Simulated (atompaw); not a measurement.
Scattering properties, PAW (atompaw) potential for tantalum (Ta)

tantalum, PAW, made with atompaw 4.2.0.5 (PBE, scalar-relativistic). Core [Kr] 4d10 4f14, reference 5s2 5p6 5d3 6s1 6p0 (charge +1). Waves: 5s (bound): rc 1.40 bohr; 6s (bound): rc 2.60 bohr; 5p (bound): rc 2.35 bohr; 6p (bound, empty): rc 1.85 bohr; 5d (bound): rc 2.60 bohr; 5d channel at 1.6 Ry: rc 2.60 bohr. Local part: bessel scheme, radius 2.20 bohr. Core correction: smooth core density matched at 2.15 bohr. Augmentation charge: sinc compensation charge, radius 2.30 bohr; PAW radius 2.60 bohr; waves and projectors: custom rrkj vanderbiltortho.

The phase is arctan(r·u′/u) with u = r·R(r), unwrapped; energies in Ry, scanned from -8 to 5 Ry. A pole is an energy at which the radial function vanishes at the test radius. The pseudo phase is shifted by a multiple of π to meet the all-electron one at the reference energy, and phase errors are pseudo minus all-electron; the curves can meet again beyond the range given. Levels narrower than the energy grid can be missing from the lists of poles.

```csv
channel,radius (bohr),reference energy (Ry),"poles, all-electron","poles, pseudo",unbroken range about the reference energy with phases within 0.05 rad,phase error 1 Ry above the reference energy (rad)
s,2.61,-0.85,"-5.86, 1.93","-5.86, 1.56",below 2.1,-0.015
p,2.61,-0.49,"-3.31, 3.64","-3.31, 3.83",the whole range,+0.007
d,2.61,-0.77,-0.07,-0.07,below 2.7,+0.001
```

Phases in the p channel:

```json
{"E (Ry)": "-8.00", "all-electron": "1.421", "pseudo": "1.421"}
{"E (Ry)": "-7.52", "all-electron": "1.415", "pseudo": "1.415"}
{"E (Ry)": "-7.04", "all-electron": "1.408", "pseudo": "1.408"}
{"E (Ry)": "-6.56", "all-electron": "1.400", "pseudo": "1.400"}
{"E (Ry)": "-6.08", "all-electron": "1.391", "pseudo": "1.391"}
{"E (Ry)": "-5.60", "all-electron": "1.379", "pseudo": "1.379"}
{"E (Ry)": "-5.12", "all-electron": "1.363", "pseudo": "1.363"}
{"E (Ry)": "-4.64", "all-electron": "1.339", "pseudo": "1.340"}
{"E (Ry)": "-4.16", "all-electron": "1.294", "pseudo": "1.295"}
{"E (Ry)": "-3.68", "all-electron": "1.053", "pseudo": "1.053"}
{"E (Ry)": "-3.20", "all-electron": "-1.652", "pseudo": "-1.652"}
{"E (Ry)": "-2.72", "all-electron": "-1.765", "pseudo": "-1.765"}
{"E (Ry)": "-2.24", "all-electron": "-1.819", "pseudo": "-1.818"}
{"E (Ry)": "-1.76", "all-electron": "-1.872", "pseudo": "-1.872"}
{"E (Ry)": "-1.28", "all-electron": "-1.944", "pseudo": "-1.944"}
{"E (Ry)": "-0.80", "all-electron": "-2.060", "pseudo": "-2.060"}
{"E (Ry)": "-0.32", "all-electron": "-2.288", "pseudo": "-2.288"}
{"E (Ry)": "0.16", "all-electron": "-2.845", "pseudo": "-2.843"}
{"E (Ry)": "0.64", "all-electron": "-3.753", "pseudo": "-3.746"}
{"E (Ry)": "1.12", "all-electron": "-4.244", "pseudo": "-4.237"}
{"E (Ry)": "1.60", "all-electron": "-4.449", "pseudo": "-4.442"}
{"E (Ry)": "2.08", "all-electron": "-4.555", "pseudo": "-4.548"}
{"E (Ry)": "2.56", "all-electron": "-4.621", "pseudo": "-4.614"}
{"E (Ry)": "3.04", "all-electron": "-4.668", "pseudo": "-4.659"}
{"E (Ry)": "3.52", "all-electron": "-4.705", "pseudo": "-4.694"}
{"E (Ry)": "4.00", "all-electron": "-4.736", "pseudo": "-4.722"}
{"E (Ry)": "4.48", "all-electron": "-4.764", "pseudo": "-4.747"}
{"E (Ry)": "4.96", "all-electron": "-4.793", "pseudo": "-4.770"}
```

Cost: the atompaw run behind this took 16 s on one thread (processor not recorded).
